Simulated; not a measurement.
Input file for the program: U-CCSD(T)/cc-pV(D+d)Z on BClH2 (SMILES BCl), a point of a bond scan (R = 1.185 Å). Files ending in .json are basis or fitting sets from the Basis Set Exchange.

Input:
```yaml
crystal:
  periodic: [false, false, false]
  atoms:
    - {symbol: B, position_ang: [-0.01674942, -0.39900588, -1.11834023]}
    - {symbol: H, position_ang: [-1.06560248, -0.49000130, -1.66306445]}
    - {symbol: H, position_ang: [1.01635248, -0.68323555, -1.62530308]}
    - {symbol: Cl, position_ang: [0.00782336, 0.18636860, 0.52235698]}
basis:
  gaussian:
    orbitals: cc-pV_D+d_Z.json
correlation: {method: ccsd_t, electrons: outside_noble_gas}
scf: {omitted_lower_state_checks: [cluster_reference]}
magnetization: {spin_polarized: true, initial_magnetization: 0}
```

The log:

```
WARN dft: RAYON_NUM_THREADS=1 ignored (pool sized by the plan → 1); use --threads N
Functional definition: HF
these checks for a lower state are left out or cut short: cluster_reference
integrals: 0.02 GiB planned
455 factors; integrals over basis functions are off by at most 8.3e-4 eV
mean field: 0.10 GiB planned
mean field evaluation 1: about -13207.1341 eV, gradient 8.3e0 eV
mean field evaluation 2: about -13207.1686 eV, gradient 8.3e0 eV
mean field evaluation 4: about -13207.7505 eV, gradient 1.1e0 eV
mean field evaluation 8: about -13207.7600 eV, gradient 8.8e-4 eV
mean field -13207.75996715 eV, -485.3762262516 hartree, gradient 4.8e-6 eV, S^2 0.000000; 0 other end points of the search recorded, 0 dependent functions left out
6 core orbitals not correlated
reference -13207.75996715 eV, -485.3762262516 hartree; 6, 6 occupied and 35, 35 virtual orbitals, 455 factors
second order -6.11934030 eV of doubles, -0.00000000 eV of singles
coupled cluster: 0.10 GiB planned
cycle   1  -6.70610922 eV  change   -5.9e-1 eV  update   5.9e-2
cycle   2  -6.89713658 eV  change   -1.9e-1 eV  update   1.8e-2
cycle   3  -6.92879619 eV  change   -3.2e-2 eV  update   9.3e-3
cycle   4  -6.92605509 eV  change    2.7e-3 eV  update   3.5e-3
cycle   5  -6.92534899 eV  change    7.1e-4 eV  update   1.1e-3
cycle   6  -6.92536074 eV  change   -1.2e-5 eV  update   2.0e-4
cycle   7  -6.92537529 eV  change   -1.5e-5 eV  update   5.1e-5
cycle   8  -6.92538377 eV  change   -8.5e-6 eV  update   1.3e-5
perturbative correction -0.16519886 eV, -0.0060709462 hartree
Total energy: -13214.85054979 eV, -485.6368003572 hartree
Checks for a lower state left out: cluster_reference
```

The calculation finished and met its thresholds.

Cost: around 0.9 core-seconds (rough).
